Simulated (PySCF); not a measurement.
Input for PySCF:
```python
from pyscf import gto, scf, dft

mol = gto.M(
    atom='''
F    -1.060880   -0.201912    0.010853
C     0.008967    0.418304    0.004075
F     1.051258   -0.246935   -0.015226
H     0.032794    1.529795    0.014903
''',
    basis='cc-pvdz',
    charge=1,
    spin=0,
    verbose=4,
)

mf = dft.RKS(mol)
mf.xc = 'tpssh'
mf.kernel()
mf.analyze()
```

### Question
What does this run give for the number of basis functions, HOMO energy, nuclear repulsion energy, HOMO-LUMO gap, total energy?

### Answer

```
Quantity                          Value
-------------------------  ------------
number of basis functions            47
HOMO energy                   -20.22 eV
nuclear repulsion energy     74.0088 Eh
HOMO-LUMO gap                   8.59 eV
total energy               -238.0126 Eh
```
